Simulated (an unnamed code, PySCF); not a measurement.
Pair of molecules: GeH4 (SMILES [GeH4]) (first 5 atoms) with CH6Si (SMILES C[SiH3]); geometry from B3LYP-D3(BJ)/def2-TZVP, rigid monomers moved along the line of their centres of mass till Ge1···H10 is 3.62 Å.
(charge 0, multiplicity 1):
```xyz
13

Ge     0.187    -0.150     0.205
H      0.703    -1.195     1.205
H      0.869    -0.358    -1.155
H      0.497     1.258     0.732
H     -1.333    -0.312     0.045
C     -1.313     0.355     4.386
Si     0.438    -0.045     4.928
H     -1.476     1.434     4.361
H     -2.038    -0.080     5.076
H     -1.521    -0.041     3.391
H      1.428     0.611     4.041
H      0.675    -1.508     4.892
H      0.668     0.432     6.315
```

Quantity: the interaction energy.

Monomers are frozen at their geometry in the pair; levels with a basis set take the counterpoise correction.

Correlated levels freeze the cores. Filled d and f shells under p-block atoms count as core. CBS: X⁻³ extrapolation of the correlation energy, Hartree–Fock from the larger set.

The values were computed with the unnamed code (Gaussian orbitals); PySCF for the dispersion terms. Each number belongs to the level named beside it.

Costs are ratios of core time to PBE/def2-TZVPPD (roughly 11 s), for whole runs (searches for the state included, and forces where a run took them) on one shared machine, so rough; each difference counts from -34.6 meV (MP2/CBS(def2-SVPD, def2-TZVPPD) + ΔCCSD(T)/def2-SVPD, a level with limits of its own).

| level | basis functions | cost | difference (meV) |
|---|---|---|---|
| MP2/def2-TZVPPD | 309 | ×1 | 3.1 |
| PBE/def2-TZVPPD | 309 | ×1 | 23.8 |
| PBE-D3(BJ)/def2-TZVPPD | 309 | ×1 | -17.3 |
| PBE0/def2-TZVPPD | 309 | ×2 | 27.2 |
| PBE0-D3(BJ)/def2-TZVPPD | 309 | ×2 | -16.2 |
| B3LYP/def2-TZVPPD | 309 | ×2 | 52.8 |
| B3LYP-D3(BJ)/def2-TZVPPD | 309 | ×2 | -12.2 |
| r2SCAN/def2-TZVPPD | 309 | ×2 | 19.4 |
| r2SCAN-D3(BJ)/def2-TZVPPD | 309 | ×2 | -2.3 |
| wB97X-V/def2-TZVPPD | 309 | ×3 | -5.1 |
| wB97M-V/def2-TZVPPD | 309 | ×4 | -2.1 |
| CCSD(T)/def2-SVPD | 162 | ×6 | 3.6 |

The unnamed code is a program for electronic structure.
